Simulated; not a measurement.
Stepwise reaction of `COB(O)O` with hydrogen fluoride, as a gas-phase model of exchange steps in deposition or etching. ΔE in kJ/mol.

Computed with an electronic-structure code on PBE0-D4/def2-TZVP structures; ΔE is electronic, products minus reactants. CCSD(T)/CBS adds triple-zeta CCSD(T) − MP2 to the extrapolated MP2 energy (def2 sets, frozen cores). This one scheme is used for every species. DFT in def2-TZVPP. B3LYP here is the variant with VWN-RPA as its local correlation; programs differ in this. Each species was taken in one conformer, which may not be the lowest.

```csv
step,reaction,PBE-D4,B3LYP-D4,ωB97M-V,CCSD(T)/CBS
1,`COB(O)O` + H–F → `COB(O)F` + H₂O,-16.1,-18.1,-17.1,-15.0
```

Q: Give the row of step 2, `COB(O)F` + H–F → `COB(F)F` + H₂O. (Best estimate.)

A: The calculation gave: 
```json
{"step": "2", "reaction": "`COB(O)F` + H–F → `COB(F)F` + H₂O", "PBE-D4": "-14.2", "B3LYP-D4": "-16.2", "ωB97M-V": "-15.7", "CCSD(T)/CBS": "-14.1"}
```

Q: By hand: ΔE of the 2 steps together at CCSD(T)/CBS.

A: (-15.0) + (-14.1) = -29.1 kJ/mol, or -14.6 kJ/mol a step.

In ΔE the steps differ by no more than 0.9 kJ/mol. All are downhill at CCSD(T)/CBS. PBE-D4 differs from CCSD(T)/CBS by -1.1 to -0.1 kJ/mol a step. Isolated molecules leave out the surface, adducts and barriers. Largest T1 diagnostic: 0.012.

Wall times of runs on species here (2 to 10 atoms): PBE-D4/def2-TZVPP single point (5 runs), 0.2 to 4.3 s each; B3LYP-D4/def2-TZVPP single point (5 runs), 0.25 to 8.5 s each; PBE0-D4/def2-TZVP relaxation (5 runs), 0.76 to 59 s each; CCSD(T)/def2-TZVPP single point (5 runs), 0.25 s to 2.7 min each. They ran on 2 to 4 threads of Arm Neoverse V2 (where recorded). Some hosts were shared, and the program was a development build.
